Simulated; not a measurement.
Input:

Input:
```yaml
crystal:
  periodic: [false, false, false]
  atoms:
    - {symbol: Hf, position_ang: [0.00062220, -0.00152625, -0.16617974]}
    - {symbol: F, position_ang: [1.69377076, -0.00684155, 0.67118886]}
    - {symbol: F, position_ang: [-1.69874835, 0.01905151, 0.65824903]}
basis:
  gaussian:
    orbitals: def2-TZVP
hamiltonian:
  xc: {name: PBE}
relax: {f_tol: 0.003, max_steps: 100}
```

Question: Which total energy does the run end on?

Answer: -247.72515 Eh (PBE/def2-TZVP). The basis has 102 functions.
